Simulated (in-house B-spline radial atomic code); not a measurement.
## Binding energies in U VIII (U7+)

NIST's tabulated ground configuration is [Xe] 4f14 5d10 6s2 6p5; each binding energy is the energy of the ion with one electron taken from that subshell, relaxed, less that of the parent. All numbers are computed (Dirac-Hartree-Fock, average of configuration; Fermi nucleus of rms radius 5.8571 fm) with a radial B-spline atomic code at the basis-set limit, not measured. Energies include first-order Breit, QED and recoil terms.

```json
{"subshell": "1s", "X-ray name": "K", "binding energy (eV)": "115695", "-ε (eV)": "116531.8", "relaxation (eV)": "101.0"}
{"subshell": "2s", "X-ray name": "L1", "binding energy (eV)": "21868", "-ε (eV)": "22028.7", "relaxation (eV)": "58.9"}
{"subshell": "3s", "X-ray name": "M1", "binding energy (eV)": "5662.3", "-ε (eV)": "5715.6", "relaxation (eV)": "31.7"}
{"subshell": "3d3/2", "X-ray name": "M4", "binding energy (eV)": "3834.8", "-ε (eV)": "3876.3", "relaxation (eV)": "33.7"}
{"subshell": "3d5/2", "X-ray name": "M5", "binding energy (eV)": "3658.8", "-ε (eV)": "3696.7", "relaxation (eV)": "32.6"}
{"subshell": "4s", "X-ray name": "N1", "binding energy (eV)": "1553.1", "-ε (eV)": "1571.3", "relaxation (eV)": "12.9"}
{"subshell": "4d3/2", "X-ray name": "N4", "binding energy (eV)": "889.2", "-ε (eV)": "901.9", "relaxation (eV)": "11.6"}
{"subshell": "4d5/2", "X-ray name": "N5", "binding energy (eV)": "846.6", "-ε (eV)": "858.3", "relaxation (eV)": "11.1"}
{"subshell": "4f5/2", "X-ray name": "N6", "binding energy (eV)": "494.8", "-ε (eV)": "506.4", "relaxation (eV)": "11.9"}
{"subshell": "4f7/2", "X-ray name": "N7", "binding energy (eV)": "484.1", "-ε (eV)": "495.2", "relaxation (eV)": "11.6"}
{"subshell": "5s", "X-ray name": "O1", "binding energy (eV)": "429.4", "-ε (eV)": "434.3", "relaxation (eV)": "3.8"}
{"subshell": "5d3/2", "X-ray name": "O4", "binding energy (eV)": "204.3", "-ε (eV)": "207.0", "relaxation (eV)": "2.6"}
{"subshell": "5d5/2", "X-ray name": "O5", "binding energy (eV)": "195.9", "-ε (eV)": "198.3", "relaxation (eV)": "2.4"}
{"subshell": "6s", "X-ray name": "P1", "binding energy (eV)": "137.7", "-ε (eV)": "138.5", "relaxation (eV)": "0.6"}
{"subshell": "6p", "X-ray name": "-", "binding energy (eV)": "106.1", "-ε (eV)": "106.6", "relaxation (eV)": "0.4"}
```

Relaxation = -ε minus the binding energy without Breit, QED and recoil terms.

Emission lines follow as differences of binding energies, with λ = 12398.42 eV·Å / E:

| line | holes | energy (eV) | wavelength (Å) |
| --- | --- | --- | --- |
| M5-N7 | 3d5/2 → 4f7/2 | 3174.7 | 3.9054 |
| M4-N6 | 3d3/2 → 4f5/2 | 3340.0 | 3.7121 |

What does it cost to remove both a 3d5/2 and a 4f5/2 electron?

4208.1 eV, which is 54.42 eV more than the two single binding energies together.

What does it cost to remove both a 4f7/2 and a 4f5/2 electron?

1025.3 eV, which is 46.31 eV more than the two single binding energies together.

What does it cost to remove both a 3d5/2 and a 4f7/2 electron?

4195.1 eV, which is 52.18 eV more than the two single binding energies together.

Timing: 37 timed runs behind this took 1.4 to 1.7 s of wall time each (median 1.6 s), on one thread (processor not recorded).
